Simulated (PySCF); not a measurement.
## Telling isomers of C$_{5}$H$_{10}$FNSi$_{2}$ apart by NMR

Calculated, not measured (PySCF 2.14): geometry from GFN2-xTB, shieldings: GIAO PBE0/pcSseg-1. Non-relativistic Hamiltonian, averaged over atoms made equivalent by symmetry, fast rotation or ring inversion, isolated molecule, single conformer.

Chemical shifts δ = σref − σ; $^{1}$H (31.72 ppm), $^{13}$C (186.93 ppm) vs TMS, all at this level. Splittings of carbon signals by F and P are missing where no couplings were computed. Where no couplings were computed, multiplicities follow the n + 1 count of equivalent neighbours, and m marks all less simple cases (inequivalent or close neighbours, rings, F or P nearby). Shifts are as computed. Against solution values, carbons near 30 ppm lie about +3 ppm off and those near 130 ppm about +5 ppm. Of 1309 compounds with measured shifts, 239 miss one by over three times the rms of a fit or turn the order of signals round; such compounds aren't used in these exercises. OH and NH positions are gas-phase values without hydrogen bonding to other molecules.

(1) Tabulate the signals of `[H]/N=C\[C@@H]1[SiH2]C=C[SiH2][C@@H]1F`, `C[C@H]([SiH3])[SiH2]/C(C#N)=C\F`, `C=N[C@@H]1[SiH2]C=C[SiH2][C@@H]1F` and their relative energies.

(2) What is the quickest way to tell [H]/N=C\[C@@H]1[SiH2]C=C[SiH2][C@@H]1F from C[C@H]([SiH3])[SiH2]/C(C#N)=C\F?

(3) What is the quickest way to tell C[C@H]([SiH3])[SiH2]/C(C#N)=C\F from C=N[C@@H]1[SiH2]C=C[SiH2][C@@H]1F?

(4) What is the quickest way to tell [H]/N=C\[C@@H]1[SiH2]C=C[SiH2][C@@H]1F from C=N[C@@H]1[SiH2]C=C[SiH2][C@@H]1F?

Answers

(1) 
| SMILES | carbon types | δC | δH | E rel. (kcal/mol) |
| --- | --- | --- | --- | --- |
| [H]/N=C\[C@@H]1[SiH2]C=C[SiH2][C@@H]1F | 5×CH | 175.2, 156.1, 149.7, 86.7, 43.8 | 10.30 (br s, 1H), 8.13 (m, 1H), 7.45 (m, 1H), 7.24 (m, 1H), 5.52 (m, 1H), 4.61 (m, 1H), 4.46 (m, 1H), 4.37 (m, 1H), 4.10 (m, 1H), 1.88 (m, 1H) | 1.5 |
| C[C@H]([SiH3])[SiH2]/C(C#N)=C\F | 2×C 2×CH 1×CH3 | 180.8, 120.0, 98.1, 13.9, 0.1 | 7.78 (m, 1H), 4.65 (m, 1H), 4.49 (m, 1H), 3.90 (d, 3H), 1.35 (d, 3H), 0.66 (m, 1H) | 0.0 |
| C=N[C@@H]1[SiH2]C=C[SiH2][C@@H]1F | 4×CH 1×CH2 | 160.9, 152.5, 145.2, 92.8, 67.7 | 7.77 (d, 1H), 7.62 (m, 1H), 7.18 (d, 1H), 6.92 (m, 1H), 5.33 (m, 1H), 4.83 (m, 1H), 4.71 (m, 1H), 4.48 (m, 1H), 4.17 (m, 1H), 4.10 (m, 1H) | 9.1 |

Energies are electronic energies at PBE0/pcSseg-1 on these geometries, without zero-point or thermal terms, each for the one conformer computed, which needn't be the lowest.

(2) Both give the same number of carbon signals, but DEPT or the intensities differ. The first has an sp3 CH bonded to F and Si at 86.7 ppm, the second a nitrile carbon (C) at 120.0 ppm. Their most deshielded carbons lie at 175.2 and 180.8 ppm.

(3) Both give the same number of carbon signals, but DEPT or the intensities differ. The first has a nitrile carbon (C) at 120.0 ppm, the second a C=N carbon (CH2) at 152.5 ppm. Their most deshielded carbons lie at 180.8 and 160.9 ppm.

(4) Both give the same number of carbon signals, but DEPT or the intensities differ. The first has an sp3 CH bonded to Si at 43.8 ppm, the second a C=N carbon (CH2) at 152.5 ppm. Their most deshielded carbons lie at 175.2 and 160.9 ppm.

Time and hardware: 3 timed runs behind this (PBE0/pcSseg-1 NMR shielding; inputs of 19 atoms) took 28 to 60 s of wall time each, on one thread of AMD EPYC 9R45 or Arm Neoverse V1. The hosts were shared, so the times are rough.
